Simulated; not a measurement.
C₄H₄F₆O, SMILES `FC(F)C(F)COC(F)(F)F`. Total charge 0; spin multiplicity 1.

```xyz
15

F     0.2046   -2.6184    0.7222
C    -0.9811   -2.0581    0.3910
F    -1.6077   -1.7072    1.5392
C    -0.7705   -0.8168   -0.4569
F    -0.3696   -1.2277   -1.7069
C     0.2501    0.1118    0.1417
O     0.1320    1.3543   -0.5458
C     1.0479    2.2798   -0.2340
F     2.2949    1.8839   -0.5177
F     0.7856    3.3705   -0.9299
F     1.0330    2.5933    1.0695
H    -1.5827   -2.8070   -0.1321
H    -1.7320   -0.3037   -0.5589
H     0.0444    0.2495    1.2066
H     1.2511   -0.3040    0.0120
```

Problem. Give the diagnostics of a CCSD(T)/def2-TZVPP run (frozen core). (An estimate is asked.)

Solution. The calculation gave: T1 = 0.0117, largest single amplitude 0.012, largest double 0.014, (T) share of the correlation energy 3.3 %, 9 CCSD cycles. The RHF solution is stable towards an unrestricted one. T1 lies under the customary mark of 0.02 for closed shells.
